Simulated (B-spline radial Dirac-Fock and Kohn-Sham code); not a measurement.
## Magnetic form factor of the 3d shell of Cf⁷¹⁺

System: the Cf⁷¹⁺ ion in the configuration 1s2 2s2 2p6 3s2 3p6 3d9.

Model: Dirac-Fock densities. Program: a B-spline atomic structure program. ⟨j_K⟩ is the integral of the 3d radial density with the spherical Bessel function j_K(4πsr), s = sin θ/λ.

| s (Å⁻¹) | ⟨j0⟩ | ⟨j2⟩ | ⟨j4⟩ |
| --- | --- | --- | --- |
| 0 | 1.0000 | 0.0000 | 0.0000 |
| 0.05 | 0.9997 | 0.0001 | 0.0000 |
| 0.1 | 0.9987 | 0.0005 | 0.0000 |
| 0.15 | 0.9971 | 0.0012 | 0.0000 |
| 0.2 | 0.9949 | 0.0021 | 0.0000 |
| 0.25 | 0.9920 | 0.0032 | 0.0000 |
| 0.3 | 0.9885 | 0.0046 | 0.0000 |
| 0.35 | 0.9844 | 0.0062 | 0.0000 |
| 0.4 | 0.9796 | 0.0081 | 0.0000 |
| 0.45 | 0.9743 | 0.0102 | 0.0000 |
| 0.5 | 0.9683 | 0.0126 | 0.0001 |
| 0.6 | 0.9547 | 0.0179 | 0.0001 |
| 0.7 | 0.9389 | 0.0241 | 0.0002 |
| 0.8 | 0.9209 | 0.0311 | 0.0004 |
| 0.9 | 0.9010 | 0.0387 | 0.0007 |
| 1 | 0.8792 | 0.0470 | 0.0010 |
| 1.1 | 0.8558 | 0.0557 | 0.0014 |
| 1.2 | 0.8309 | 0.0650 | 0.0019 |
| 1.4 | 0.7771 | 0.0844 | 0.0034 |
| 1.6 | 0.7194 | 0.1044 | 0.0056 |

Radial moments of the shell: ⟨r²⟩ = 0.01747, ⟨r⁴⟩ = 0.0005152, ⟨r⁶⟩ = 2.301e-05 in powers of bohr.

Values without a named source are computed, but for edge energies of neutral atoms, which are taken from tables.
